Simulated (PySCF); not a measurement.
**SMILES C=C1C=CC(C=S)=C1, C₇H₆S**

Cartesian coordinates in Å; atom numbers follow the order of the lines, from 1:
```xyz
14

C     2.456   -0.410   -0.421
C     1.179   -0.230   -0.061
C     0.596   -0.424    1.268
C    -0.712   -0.139    1.209
C    -1.052    0.256   -0.164
C    -2.343    0.631   -0.616
S    -3.678    0.684    0.326
C     0.088    0.198   -0.917
H     3.201   -0.733    0.288
H     2.786   -0.239   -1.432
H     1.162   -0.743    2.123
H    -1.435   -0.176    2.002
H    -2.434    0.898   -1.666
H     0.186    0.426   -1.962
```

Method: PySCF, quadratic response wB97X-D/def2-SVPD first hyperpolarisability, Taylor convention, gas phase. Geometry: GFN2-xTB.

Q: Give the tensor of the second harmonic β(−2ω;ω,ω) at 1907 nm in the axes of these coordinates.

A: In au, Taylor convention; rows are the first index (the induced dipole):
```tsv
	xx	yy	zz	xy	xz	yz
x	+1019.8	+111.3	+10.4	-232.9	+187.2	-31.0
y	-230.4	-34.1	-2.0	+106.0	-30.9	-11.2
z	+172.9	-12.8	-32.1	-28.2	+5.3	-1.1
```
Norm of βᵢ = ⅓ Σⱼ (βᵢⱼⱼ + βⱼᵢⱼ + βⱼⱼᵢ): 1173.9 au, hyper-Rayleigh value 483.2 au.

Run time: the PySCF run behind this (14 atoms in its input) took 39 s on one thread of Arm Neoverse V2, with a peak memory of 0.88 GiB. The host was shared, so the time is rough.
